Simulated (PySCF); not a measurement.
Correlation energy of As⁺ (arsenic, charge +1)

[Ar] 3d10 4s2 4p2, high-spin 3P determinant. Computed with PySCF 2.14 in aug-cc-pVDZ-PP with ECP10MDF (5s4p3d, 32 functions), with scalar relativity through the core potential. Frozen: 3s2 3p6 3d10; 4 electrons correlated.

```csv
level,correlation energy (mhartree)
CCSD,-59.43
(T),-0.72
CCSD(T),-60.15
CCSDT,-60.39
```

Diagnostics: T1 = 0.0070, D1 = 0.0193, largest double amplitude 0.093.

Cost of the coupled-cluster step: of the order of 0.24 core-seconds, for 4 correlated electrons.

Iterations:

```
CC2 = 0
CCSD nocc = (np.int64(3), np.int64(1)), nmo = (23, 23)
frozen orbitals [[0, 1, 2, 3, 4, 5, 6, 7, 8], [0, 1, 2, 3, 4, 5, 6, 7, 8]]
max_cycle = 100
direct = 0
conv_tol = 1e-08
conv_tol_normt = 1e-06
diis_space = 8
diis_start_cycle = 0
Init t2, MP2 energy = -0.0429572003363097
Init E_corr(UCCSD) = -0.0429572003368918
cycle = 1  E_corr(UCCSD) = -0.0544260300214079  dE = -0.0114688297  norm(t1,t2) = 0.0461203
cycle = 2  E_corr(UCCSD) = -0.0576811036224955  dE = -0.0032550736  norm(t1,t2) = 0.0167372
cycle = 3  E_corr(UCCSD) = -0.0594381841608725  dE = -0.00175708054  norm(t1,t2) = 0.00724911
cycle = 4  E_corr(UCCSD) = -0.0594222709398159  dE = 1.59132211e-05  norm(t1,t2) = 0.00125577
cycle = 5  E_corr(UCCSD) = -0.0594329917819564  dE = -1.07208421e-05  norm(t1,t2) = 0.000168226
cycle = 6  E_corr(UCCSD) = -0.0594295855398808  dE = 3.40624208e-06  norm(t1,t2) = 2.63927e-05
cycle = 7  E_corr(UCCSD) = -0.0594309807618349  dE = -1.39522195e-06  norm(t1,t2) = 4.59787e-06
cycle = 8  E_corr(UCCSD) = -0.0594306012962539  dE = 3.79465581e-07  norm(t1,t2) = 1.27049e-06
cycle = 9  E_corr(UCCSD) = -0.0594306424795916  dE = -4.11833377e-08  norm(t1,t2) = 2.00451e-07
cycle = 10  E_corr(UCCSD) = -0.0594306429816385  dE = -5.02046918e-10  norm(t1,t2) = 3.3003e-08
UCCSD converged
E(UCCSD) = -330.9108922447946  E_corr = -0.05943064298163853
UCCSD(T) correction = -0.000716249415848066
```
